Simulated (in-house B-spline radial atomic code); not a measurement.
A calculation on Sg⁸⁺: its settings, and results tabulated from the run. Computed with a radial B-spline atomic code at the basis-set limit: scalar-relativistic (X2C) M06-2X, spin-polarised, spherical fractional occupations, exact exchange averaged over the configuration, Fermi nucleus of rms radius 5.96664 fm.

Command:
```bash
python run_scf.py task.json out
```
Settings (nuclear radius in fm, mass in u):
```
Z                106
configuration    [Rn] 5f12
hamiltonian      x2c
method           m062x
spin_polarised   True
nucleus          fermi
rms_radius       5.96664
atomic_mass      269.12849
speed_of_light   137.035999084
exact_exchange   averaged over the configuration
```

Output (hartree, bohr):
```
 radial grid: 67 intervals, B-splines of order 8, outer radius 22.069 bohr

 iter        energy (Eh)    residual
    1      -40519.794477    4.04e-01
    2      -40519.830800    4.53e-03
    3      -40519.831000    2.58e-03
    4      -40519.831018    2.39e-03
    5      -40519.831033    1.79e-03
    6      -40519.831043    1.31e-03
    7      -40519.831056    1.17e-03
    8      -40519.831064    1.13e-03
    9      -40519.831073    8.98e-04
   10      -40519.831081    9.78e-04
   11      -40519.831080    9.59e-04
   12      -40519.831076    2.11e-03
   13      -40519.831083    8.18e-04
   14      -40519.831061    2.20e-03
   15      -40519.830992    3.07e-03
   38      -40519.831084    2.83e-04
   39      -40519.831078    1.24e-03
   40      -40519.831086    5.43e-04
   41      -40519.831086    2.16e-04
   42      -40519.831086    2.82e-04
   43      -40519.831086    3.84e-04
   44      -40519.831086    4.23e-04
   45      -40519.831086    4.78e-04
   46      -40519.831086    1.57e-04
   47      -40519.831086    2.83e-04
   48      -40519.831086    2.42e-05
   49      -40519.831086    2.10e-05
   50      -40519.831086    1.66e-05
   51      -40519.831086    6.18e-06
   52      -40519.831086    2.07e-07

 total energy                    -40519.83109
 kinetic                           54722.9893
 electron-nucleus                -108977.4992
 Hartree                           14374.2073
 exact exchange                     -336.7144
 exchange-correlation               -302.8141

 orbital      occ     eigenvalue          <r>       <r^2>       <1/r>       r_max
 1s up      1.000     -6081.8345   0.00983833 0.000144913     198.881     0.00493
 1s down    1.000     -6081.8348   0.00983833 0.000144913     198.881     0.00493
 2s up      1.000     -1211.0179    0.0443914  0.00241535      48.938     0.03786
 2s down    1.000     -1211.0169    0.0443913  0.00241534     48.9381     0.03786
 2p up      3.000      -958.7771    0.0435372  0.00235067     30.2684     0.03316
 2p down    3.000      -958.7759     0.043537  0.00235064     30.2685     0.03316
 3s up      1.000      -324.1094     0.117575   0.0160071     16.6598      0.1096
 3s down    1.000      -324.0934     0.117574   0.0160068     16.6601      0.1096
 3p up      3.000      -255.8337     0.124591   0.0181568     11.8319      0.1152
 3p down    3.000      -255.8142     0.124589   0.0181564     11.8321      0.1152
 3d up      5.000      -203.8207     0.115826   0.0156811     10.3425     0.09552
 3d down    5.000      -203.7966     0.115821   0.0156798     10.3429     0.09551
 4s up      1.000       -93.4315     0.253039   0.0725255     6.91708      0.2432
 4s down    1.000       -93.4171     0.253039   0.0725249     6.91702      0.2432
 4p up      3.000       -71.0496     0.277542    0.087682     5.28499      0.2653
 4p down    3.000       -71.0351     0.277531   0.0876728      5.2851      0.2653
 4d up      5.000       -51.4233     0.288568    0.095793     4.62423      0.2696
 4d down    5.000       -51.4076     0.288524   0.0957576     4.62465      0.2696
 5s up      1.000       -26.4060     0.505457    0.286154     3.11711      0.4882
 5s down    1.000       -26.3544     0.505225    0.285931     3.11999       0.488
 5p up      3.000       -18.8889     0.574411    0.370892     2.45744       0.548
 5p down    3.000       -18.8189     0.574311     0.37082     2.45869      0.5476
 4f up      7.000       -33.1206     0.276078   0.0880858     4.25163       0.228
 4f down    7.000       -33.0914     0.276231   0.0881956     4.24966      0.2281
 5d up      5.000       -11.8881     0.659426    0.493188     2.03981      0.6102
 5d down    5.000       -11.7868     0.659611    0.493511      2.0394        0.61
 6s up      1.000        -7.7482      1.04623     1.21601     1.34796      0.9871
 6s down    1.000        -7.7174      1.04692     1.21781     1.34707      0.9871
 6p up      3.000        -5.5926      1.23951     1.70957     1.07036        1.16
 6p down    3.000        -5.5622      1.24261      1.7184     1.06759       1.162
 5f up      7.000        -5.5539     0.815861    0.773388     1.58694      0.6946
 5f down    5.000        -5.5007     0.818015    0.778073      1.5845      0.6955
```

Time taken, with all properties: 9.6 s on 1 thread of Arm Neoverse N1 (shared host).

States collapsed into the nucleus by a negative tau potential were left out of the aufbau.

One-electron X2C: radii and densities carry no picture-change correction, so inner-shell <1/r> comes out high (for 1s by about 2 % at Z = 33, 5 % at 54, 10 % at 75, 30 % at 118) and <r> low.
